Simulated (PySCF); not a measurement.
Cl3Ge, charge +1, singlet, at a GFN2-xTB geometry (a state made from the parent by changing its charge); PySCF with B3LYP/def2-SVP.

Input for PySCF:
```python
from pyscf import gto, scf, dft

mol = gto.Mole()
mol.atom = '''
    Cl   -1.507441   -1.400475    0.054733
    Ge    0.000000   -0.000000   -0.000000
    Cl   -0.459929    2.005586   -0.052903
    Cl    1.967370   -0.605110   -0.001830
'''
mol.basis = 'def2-svp'
mol.charge = 1
mol.spin = 0
mol.verbose = 4
mol.symmetry = True
mol.build()

mf = dft.RKS(mol)
mf.xc = 'b3lyp'
mf.irrep_nelec = {"A'": 60, 'A"': 22}
mf.kernel()
mf.analyze()
```

Output, abridged:

```
PySCF version 2.14.0

[INPUT] verbose = 4
[INPUT] num. atoms = 4
[INPUT] num. electrons = 82
[INPUT] charge = 1
[INPUT] spin (= nelec alpha-beta = 2S) = 0
[INPUT] symmetry True subgroup None
[INPUT] Mole.unit = angstrom
[INPUT] Symbol           X                Y                Z      unit          X                Y                Z       unit  Magmom
[INPUT]  1 Cl    -1.507441000000  -1.400475000000   0.054733000000 AA   -2.848650638940  -2.646514194300   0.103430379976 Bohr   0.0
[INPUT]  2 Ge     0.000000000000   0.000000000000   0.000000000000 AA    0.000000000000   0.000000000000   0.000000000000 Bohr   0.0
[INPUT]  3 Cl    -0.459929000000   2.005586000000  -0.052903000000 AA   -0.869139846745   3.790008259262  -0.099972181168 Bohr   0.0
[INPUT]  4 Cl     1.967370000000  -0.605110000000  -0.001830000000 AA    3.717790485686  -1.143492175236  -0.003458198808 Bohr   0.0

nuclear repulsion = 548.262769942393
point group symmetry = Cs
symmetry origin: [ 8.56075585e-17  3.87052339e-07 -5.01606788e-19]
symmetry axis x: [ 0.83732525  0.54618796 -0.02377272]
symmetry axis y: [ 0.54661856 -0.83717441  0.01863241]
symmetry axis z: [-0.00972511 -0.028596   -0.99954374]
num. orbitals of irrep A' = 61
num. orbitals of irrep A" = 25
number of shells = 36
number of NR pGTOs = 182
number of NR cGTOs = 86
basis = def2-svp
ecp = {}

******** <class 'pyscf.dft.rks_symm.SymAdaptedRKS'> ********
method = SymAdaptedRKS
initial guess = minao
damping factor = 0
level_shift factor = 0
DIIS = <class 'pyscf.scf.diis.CDIIS'>
diis_start_cycle = 1
diis_space = 8
diis_damp = 0
SCF conv_tol = 1e-09
SCF conv_tol_grad = None
SCF max_cycles = 50
direct_scf = True
direct_scf_tol = 1e-13
XC library pyscf.dft.libxc version 7.1.2
    S. Lehtola, C. Steigemann, M. J. T. Oliveira, and M. A. L. Marques,  SoftwareX 7, 1–5 (2018)
XC functionals = b3lyp
    P. J. Stephens, F. J. Devlin, C. F. Chabalowski, and M. J. Frisch,  J. Phys. Chem. 98, 11623 (1994)
radial grids:
    Treutler-Ahlrichs [JCP 102, 346 (1995); DOI:10.1063/1.469408] (M4) radial grids

becke partition: Becke, JCP 88, 2547 (1988); DOI:10.1063/1.454033
pruning grids: <function nwchem_prune>
grids dens level: 3
symmetrized grids: True
atomic radii adjust function: <function treutler_atomic_radii_adjust>
small_rho_cutoff = 0
Freeze 82 electrons in irreps ["A'", 'A"']
    0 free electrons in irreps
Set gradient conv threshold to 3.16228e-05
Initial guess from minao.
tot grids = 77280
init E= -3456.94372970665
HOMO (A") = -0.0949563666940607  LUMO (A') = -0.370472241961162  gap/eV = -7.49717

WARN: A' LUMO -0.370472241961162 < system HOMO -0.0949563666940607

WARN: A" HOMO -0.0949563666940607 > system LUMO -0.370472241961162

cycle= 1 E= -3456.27222747664  delta_E= 0.672  |g|= 0.441  |ddm|= 3.16
HOMO (A") = -0.352632153687902  LUMO (A') = -0.588289254620932  gap/eV = -6.41256

WARN: A' LUMO -0.588289254620932 < system HOMO -0.352632153687902

WARN: A" HOMO -0.352632153687902 > system LUMO -0.588289254620932

cycle= 2 E= -3456.27285105748  delta_E= -0.000624  |g|= 0.487  |ddm|= 0.873
HOMO (A") = -0.312460233017267  LUMO (A') = -0.567334779257967  gap/eV = -6.93549

WARN: A' LUMO -0.567334779257967 < system HOMO -0.312460233017267

WARN: A" HOMO -0.312460233017267 > system LUMO -0.567334779257967

cycle= 3 E= -3456.30379685474  delta_E= -0.0309  |g|= 0.061  |ddm|= 0.437
HOMO (A") = -0.314047469779497  LUMO (A') = -0.55916253423227  gap/eV = -6.66992

WARN: A' LUMO -0.55916253423227 < system HOMO -0.314047469779497

WARN: A" HOMO -0.314047469779497 > system LUMO -0.55916253423227

cycle= 4 E= -3456.30461367272  delta_E= -0.000817  |g|= 0.00991  |ddm|= 0.087
HOMO (A") = -0.312640912902497  LUMO (A') = -0.558845034360675  gap/eV = -6.69956

WARN: A' LUMO -0.558845034360675 < system HOMO -0.312640912902497

WARN: A" HOMO -0.312640912902497 > system LUMO -0.558845034360675

cycle= 5 E= -3456.30454347071  delta_E= 7.02e-05  |g|= 0.0155  |ddm|= 0.03
HOMO (A") = -0.312768568610191  LUMO (A') = -0.558888432794568  gap/eV = -6.69726

WARN: A' LUMO -0.558888432794568 < system HOMO -0.312768568610191

WARN: A" HOMO -0.312768568610191 > system LUMO -0.558888432794568

cycle= 6 E= -3456.30460814321  delta_E= -6.47e-05  |g|= 0.00932  |ddm|= 0.0327
HOMO (A") = -0.313195123428038  LUMO (A') = -0.559014602192594  gap/eV = -6.68909

WARN: A' LUMO -0.559014602192594 < system HOMO -0.313195123428038

WARN: A" HOMO -0.313195123428038 > system LUMO -0.559014602192594

cycle= 7 E= -3456.30464399832  delta_E= -3.59e-05  |g|= 0.000305  |ddm|= 0.0126
HOMO (A") = -0.313204947444076  LUMO (A') = -0.559005341097154  gap/eV = -6.68857

WARN: A' LUMO -0.559005341097154 < system HOMO -0.313204947444076

WARN: A" HOMO -0.313204947444076 > system LUMO -0.559005341097154

cycle= 8 E= -3456.30464380949  delta_E= 1.89e-07  |g|= 0.000711  |ddm|= 0.00113
HOMO (A") = -0.31320400718637  LUMO (A') = -0.559005059587948  gap/eV = -6.68859

WARN: A' LUMO -0.559005059587948 < system HOMO -0.31320400718637

WARN: A" HOMO -0.31320400718637 > system LUMO -0.559005059587948

cycle= 9 E= -3456.30464400863  delta_E= -1.99e-07  |g|= 0.00017  |ddm|= 0.00117
HOMO (A") = -0.313197805419197  LUMO (A') = -0.559004623866764  gap/eV = -6.68874

WARN: A' LUMO -0.559004623866764 < system HOMO -0.313197805419197

WARN: A" HOMO -0.313197805419197 > system LUMO -0.559004623866764

cycle= 10 E= -3456.30464402048  delta_E= -1.18e-08  |g|= 2.85e-06  |ddm|= 0.000229
HOMO (A") = -0.313197949505803  LUMO (A') = -0.559004079815056  gap/eV = -6.68873

WARN: A' LUMO -0.559004079815056 < system HOMO -0.313197949505803

WARN: A" HOMO -0.313197949505803 > system LUMO -0.559004079815056

cycle= 11 E= -3456.30464402047  delta_E= 1.41e-11  |g|= 6.37e-07  |ddm|= 5.17e-06
HOMO (A") = -0.313197945223368  LUMO (A') = -0.55900415854859  gap/eV = -6.68873

WARN: A' LUMO -0.55900415854859 < system HOMO -0.313197945223368

WARN: A" HOMO -0.313197945223368 > system LUMO -0.55900415854859

Extra cycle  E= -3456.30464402047  delta_E= -8.64e-12  |g|= 5.4e-07  |ddm|= 9.98e-07
converged SCF energy = -3456.30464402047
**** SCF Summaries ****
Total Energy =                       -3456.304644020474370
Nuclear Repulsion Energy =             548.262769942393334
One-electron Energy =                -5872.996886270603682
Two-electron Energy =                 1868.429472307735978
Two-electron Coulomb Energy =         2031.932073477461927
DFT Exchange-Correlation Energy =     -163.502601169725864
HOMO-LUMO gap [eV] =                    -6.688727756907093
Wave-function symmetry = A'
occupancy for each irrep:     A'   A"
                              30   11
**** MO energy ****
MO #1 (A' #1), energy= -398.937669842583 occ= 2
MO #2 (A' #2), energy= -101.821880604489 occ= 2
MO #3 (A' #3), energy= -101.821857404269 occ= 2
MO #4 (A' #4), energy= -101.821856044476 occ= 2
MO #5 (A' #5), energy= -50.006587643629 occ= 2
MO #6 (A' #6), energy= -44.5415560780907 occ= 2
MO #7 (A' #7), energy= -44.5415560360479 occ= 2
MO #8 (A" #1), energy= -44.5376948937869 occ= 2
MO #9 (A' #8), energy= -9.77319586945726 occ= 2
MO #10 (A' #9), energy= -9.77318504371949 occ= 2
MO #11 (A' #10), energy= -9.77318377210412 occ= 2
MO #12 (A' #11), energy= -7.54099967079794 occ= 2
MO #13 (A' #12), energy= -7.54099801543261 occ= 2
MO #14 (A' #13), energy= -7.54098649894149 occ= 2
MO #15 (A' #14), energy= -7.53783794786306 occ= 2
MO #16 (A' #15), energy= -7.53783604408232 occ= 2
MO #17 (A' #16), energy= -7.53783071271734 occ= 2
MO #18 (A" #2), energy= -7.52769336368113 occ= 2
MO #19 (A" #3), energy= -7.52768042336632 occ= 2
MO #20 (A" #4), energy= -7.52767689941271 occ= 2
MO #21 (A' #17), energy= -6.46044446781106 occ= 2
MO #22 (A' #18), energy= -4.64092782444768 occ= 2
MO #23 (A' #19), energy= -4.64092761846658 occ= 2
MO #24 (A" #5), energy= -4.62147196648547 occ= 2
MO #25 (A' #20), energy= -1.47168584843888 occ= 2
MO #26 (A' #21), energy= -1.47167926529183 occ= 2
MO #27 (A" #6), energy= -1.45023877016644 occ= 2
MO #28 (A" #7), energy= -1.45023717790846 occ= 2
MO #29 (A' #22), energy= -1.44794596783109 occ= 2
MO #30 (A' #23), energy= -1.1227225631559 occ= 2
MO #31 (A' #24), energy= -1.09750249268021 occ= 2
MO #32 (A' #25), energy= -1.09750244708182 occ= 2
MO #33 (A' #26), energy= -0.768025616920521 occ= 2
MO #34 (A' #27), energy= -0.671977620969714 occ= 2
MO #35 (A' #28), energy= -0.671977488325762 occ= 2
MO #36 (A" #8), energy= -0.614673037837035 occ= 2
MO #37 (A' #29), energy= -0.604767702094914 occ= 2
MO #38 (A' #30), energy= -0.604767660703526 occ= 2
MO #39 (A" #9), energy= -0.591714514936646 occ= 2
MO #40 (A" #10), energy= -0.59171436326959 occ= 2
MO #41 (A" #11), energy= -0.313197945223368 occ= 2
MO #42 (A' #31), energy= -0.55900415854859 occ= 0
MO #43 (A' #32), energy= -0.320420261611899 occ= 0
MO #44 (A' #33), energy= -0.150275693578978 occ= 0
MO #45 (A' #34), energy= -0.15027511037137 occ= 0
MO #46 (A' #35), energy= -0.0767870669406339 occ= 0
MO #47 (A' #36), energy= 0.0566213076616688 occ= 0
MO #48 (A' #37), energy= 0.0566232505461187 occ= 0
MO #49 (A" #12), energy= 0.126222356896131 occ= 0
 ** Mulliken pop on meta-lowdin orthogonal AOs  **
 ** Mulliken pop  **
 ** Mulliken atomic charges  **
charge of    0Cl =      0.34057
charge of    1Ge =     -0.02170
charge of    2Cl =      0.34057
charge of    3Cl =      0.34057

WARN: System has nonzero charge 1; the dipole moment is origin-dependent.
Location of origin: [0. 0. 0.]

Dipole moment(X, Y, Z, Debye): -0.00000, -0.00000,  0.00000
```
